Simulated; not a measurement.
Reactions of F$_{2}$H$_{4}$OSi$_{2}$, SMILES `O[SiH](F)[SiH2]F`.

Computed with an electronic-structure code on PBE0-D4/def2-TZVP structures; ΔE is electronic, products minus reactants. CCSD(T)/CBS adds triple-zeta CCSD(T) − MP2 to the extrapolated MP2 energy (def2 sets, frozen cores). This one scheme is used for every species. DFT in def2-TZVPP. B3LYP here is the variant with VWN-RPA as its local correlation; programs differ in this. Elements past krypton have def2 core potentials. For Ga, In outer-core shells are correlated without core-valence functions, which leaves a few kJ/mol of doubt a bond. Scalar relativity is left out up to krypton. One conformer a species, not always the lowest.

| reaction | B3LYP-D4 (kcal/mol) | MP2/CBS(def2) (kcal/mol) | CCSD/CBS(def2) (kcal/mol) | PBE-D4 (kcal/mol) |
| --- | --- | --- | --- | --- |
| `O[SiH](F)[SiH2]F` + `C[SiH2]C=N` → `C[SiH2][SiH](O)F` + `N=C[SiH2]F` | -3.1 | -3.2 | -3.2 | -3.0 |
| `O[SiH](F)[SiH2]F` + `CBO` → `CBO[SiH](O)F` + `F[SiH3]` | -31.8 | -34.8 | -34.1 | -25.5 |
| `O[SiH](F)[SiH2]F` → `O[Si](F)(F)[SiH3]` | -11.1 | -11.2 | -11.5 | -11.2 |
| `O[SiH](F)[SiH2]F` → `O[SiH2]F` + `F[SiH]` | 42.3 | 45.3 | 42.0 | 45.6 |
| `O[SiH](F)[SiH2]F` + `[OH][Ga]([OH])[F]` → `O[Si@H](F)[Si@H](O)F` + `[OH][GaH][F]` | -14.6 | -13.5 | -13.7 | -13.9 |
| `O[SiH](F)[SiH2]F` + `Cl[SiH2]S[SiH2]Cl` → `F[SiH2][SiH2]Cl` + `O[SiH](F)S[SiH2]Cl` | -4.0 | -3.9 | -4.5 | -3.8 |
| `O[SiH](F)[SiH2]F` + CH₃OH → `CO[SiH2][SiH](O)F` + H–F | 8.9 | 7.4 | 8.4 | 9.0 |
| `O[SiH](F)[SiH2]F` + `[OH][InH][OH]` → `O[SiH2][SiH2]F` + `[OH][In]([OH])[F]` | 25.8 | 25.6 | 25.8 | 24.3 |

**Question.** Give the CCSD(T)/CBS values in the same order. (An estimate is asked.)

**Answer.** Computed: -3.2, -33.3, -11.6, 42.7, -13.6, -4.3, 8.1, 25.4 kcal/mol.

Largest T1 diagnostic: 0.017, for `[OH][In]([OH])[F]`.

Wall times of runs on species here (2 to 13 atoms): PBE-D4/def2-TZVPP single point (22 runs), 0.2 to 16 s each on 2 to 4 threads, plus one NVIDIA H100 GPU for 2 of the runs; PBE0-D4/def2-TZVP vibrational analysis (16 runs), 1.2 s to 4.6 min each on 2 to 4 threads, plus one NVIDIA H100 GPU for one of the runs. They ran on various AMD EPYC and Arm Neoverse processors (where recorded). Some hosts and some GPUs were shared, and the program was a development build.
